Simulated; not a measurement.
Values are calculated unless marked as measured or tabulated.
These are the eigenvalues of the occupied orbitals of an atom or ion with whole-number occupations (eV). Code: a radial shooting solver on a logarithmic mesh with Libxc functionals. Model: non-relativistic Kohn-Sham, PBE, spin-unpolarised, spherical densities, point nucleus.

| orbital | eigenvalue |
|---|---|
| 1s | -85164.13 |
| 2s | -14486.95 |
| 2p | -13972.01 |
| 3s | -3521.015 |
| 3p | -3273.903 |
| 3d | -2812.569 |
| 4s | -820.5984 |
| 4p | -710.3631 |
| 4d | -506.1668 |
| 4f | -227.2531 |
| 5s | -156.5840 |
| 5p | -117.6862 |
| 5d | -52.6597 |
| 6s | -21.9243 |
| 6p | -13.1348 |
| 5f | -0.4281 |

Which element is it, and in what charge state? The configuration may be excited.

Answer. Z = 85, astatine, charge 0: At in [Xe] 4f14 5d10 6s1 6p5 5f1. The list shows which subshells hold electrons but not how many an open one holds; the 1s level, -3129.7 hartree, gives Z - s = 79.1 by -(Z - s)^2/2, which with screening narrows Z to a few neighbours, and the depths of the outer levels then fix element, charge and occupations together.

The calculation behind this needed 0.15 s (wall time) on one thread (processor not recorded).
